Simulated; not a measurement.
Isomers of C$_{4}$H$_{7}$Al, relaxed with PBE0-D4/def2-TZVP; electronic energies, one conformer each and not always the lowest. Functionals use def2-TZVPP; CBS adds triple-zeta CCSD(T) − MP2 to the MP2 limit of def2-TZVPP and def2-QZVPP.

Task: Order them by energy at frozen-core CCSD(T)/CBS, lowest first. (Estimate.)
A. `C[C]1([AlH2])C=C1`
B. `C=C[C](=C)[AlH2]`
C. `C[C]1=C[CH2][AlH]1`
D. `C#[C][AlH][CH2]C`
E. `CC1=[C]([AlH2])C1`
F. `C#[C][Al]([CH3])[CH3]`

Result: F (0.0 kJ/mol), C (42.3 kJ/mol), D (63.5 kJ/mol), B (76.9 kJ/mol), E (165.3 kJ/mol), A (240.5 kJ/mol).

Task: How do B2PLYP, MP2/CBS(def2), B3LYP, HF/CBS(def2) place them (kJ/mol, against `C#[C][Al]([CH3])[CH3]`)? (An estimate is asked.)

Result: The calculation gave: 
```tsv
isomer	B2PLYP	MP2/CBS(def2)	B3LYP	HF/CBS(def2)
`C=C[C](=C)[AlH2]`	77.3	90.4	69.5	66.4
`C[C]1([AlH2])C=C1`	246.5	240.4	243.6	255.1
`C#[C][AlH][CH2]C`	64.4	65.6	64.8	56.6
`C[C]1=C[CH2][AlH]1`	46.0	43.1	44.2	54.5
`CC1=[C]([AlH2])C1`	162.9	164.4	156.8	161.4
```

B3LYP here is the variant with VWN-RPA as its local correlation; programs differ in this.

Wall times of runs on species here (12 atoms): PBE0-D4/def2-TZVPP single point (6 runs), 2.4 to 3 s each; PBE0-D4/def2-TZVP vibrational analysis, 2.8 min. They ran on 4 threads of various Arm Neoverse and Intel Xeon processors. The hosts were shared, and the program was a development build.
